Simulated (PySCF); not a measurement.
Ionisation energy of Sg⁹⁹⁺ by level of theory

Sg⁹⁹⁺ [He] 2s2 2p3 (4S) → Sg¹⁰⁰⁺ [He] 2s2 2p2 (3P), as a difference of total energies. Computed with PySCF 2.14 in an uncontracted even-tempered set (17 s from 100 bohr⁻², ratio 2.2; 14 p from 130 bohr⁻², ratio 2.2; 5 d from 480 bohr⁻², ratio 2.4; 5 f from 710 bohr⁻², ratio 2.4; 4 g from 1100 bohr⁻², ratio 2.4), with the spin-free X2C one-electron Hamiltonian (Gaussian nucleus). Correlated levels: nothing frozen; virtual orbitals above 40 to 60 times the deepest correlated orbital energy dropped. The calculations carry no spin-orbit coupling.

| method | ionisation energy (eV) |
| --- | --- |
| UHF | 38420.1 |
| LDA | 38406.0 |
| PBE | 38411.3 |
| PBE0 | 38413.8 |
| r2SCAN | 38421.9 |
| BP86 | 38414.4 |
| M06 | 38422.6 |
| MP2 (all electrons) | 38421.1 |
| SCS-MP2 (all electrons) | 38420.6 |

Spin-orbit coupling is strong in these open shells (close to jj coupling). The scalar numbers leave it out and a first-order estimate fails, so it can dominate the gap to the real levels.

For this ion Breit and QED terms and the two-electron picture change, all absent here, outweigh the differences among the correlated methods.

For comparison: 36100 ± 500 eV (theoretical estimate listed by NIST; NIST Atomic Spectra Database, ionization energies).
